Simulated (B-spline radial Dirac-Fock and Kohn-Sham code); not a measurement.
Photoabsorption cross section of Db³⁺ by shell

System: dubnium as Db³⁺, [Rn] 5f14 6d2 (predicted ground configuration).

Input file task.json (cfg lists n, l and occupation; rrms is the nuclear radius in fm):

```json
{"items": [{
  "Z": 105,
  "q": 3,
  "cfg": [[1, 0, 2], [2, 0, 2], [2, 1, 6], [3, 0, 2], [3, 1, 6], [3, 2, 10], [4, 0, 2], [4, 1, 6], [4, 2, 10], [4, 3, 14], [5, 0, 2], [5, 1, 6], [5, 2, 10], [5, 3, 14], [6, 0, 2], [6, 1, 6], [6, 2, 2]],
  "A": 268,
  "rrms": 5.9599,
  "do": ["binding", "quiet", "photo"],
  "hv": [29.4, 50.8, 86.9, 99.9, 110.0, 113.0, 367.0, 452.0, 766.0, 793.0, 1320.0, 2220.0, 3470.0, 4390.0, 5810.0, 6950.0, 7410.0, 10900.0, 13200.0, 13600.0, 21800.0, 77400.0, 80400.0, 143000.0]
}]}
```

Run with: `python xray_run.py task.json out`

These are calculated numbers from a B-spline atomic structure program; the model is independent-particle photoionisation in a Dirac-Hartree-Slater potential with a Latter tail, all multipoles, thresholds from Dirac-Fock ΔSCF.

Computed thresholds (eV): K 160759.8, L1 31920.1, L2 30901.5, L3 23425.8, M1 8491.1, M2 8022.4, M3 6228.8, M4 5515.4, M5 5188.5, N1 2390.6, N2 2169.4, N3 1668.1, N4 1324.9, N5 1238.7, N6 785.7, N7 761.7, O1 608.3, O2 512.8, O3 379.9, O4 239.5, O5 219.8, O6 58.69, O7 55.45, P1 122.1, P2 89.41, P3 65.17, P4 32.18, P5 30.98.

```
photon energy (eV)  total (b)  K (%)  L (%)  M (%)  N (%)  O (%)  P (%)
              50.8  1.648e+06      –      –      –      –      –  100.0
              86.9  2.019e+07      –      –      –      –   95.3    4.7
              99.9  2.554e+07      –      –      –      –   93.3    6.7
               110  2.606e+07      –      –      –      –   95.1    4.9
               113  2.582e+07      –      –      –      –   95.4    4.6
               367     685400      –      –      –      –   85.0   15.0
               452  1.017e+06      –      –      –      –   92.6    7.4
               766     935800      –      –      –    5.7   90.4    4.0
               793  1.138e+06      –      –      –   25.1   71.8    3.1
              1320  2.495e+06      –      –      –   82.8   16.5    0.7
              2220  1.011e+06      –      –      –   83.3   15.9    0.8
              3470     380500      –      –      –   82.2   16.7    1.0
              4390     219800      –      –      –   81.4   17.4    1.2
              5810     343800      –      –   67.1   26.5    5.9    0.5
              6950     254800      –      –   71.2   23.1    5.3    0.5
              7410     216200      –      –   71.0   23.2    5.3    0.5
             10900      90490      –      –   73.4   21.0    5.1    0.5
             13200      55960      –      –   73.3   21.0    5.2    0.6
             13600      51910      –      –   73.3   21.0    5.2    0.6
             21800      15660      –      –   73.2   20.8    5.3    0.7
             77400       2260      –   74.3   18.7    5.3    1.4    0.3
             80400       2047      –   74.3   18.7    5.3    1.4    0.3
            143000      453.2      –   74.5   18.5    5.3    1.5    0.3
```

Run: 13 s of CPU time on 1 thread of Neoverse-N1 (shared host), peak memory 0.49 GiB.
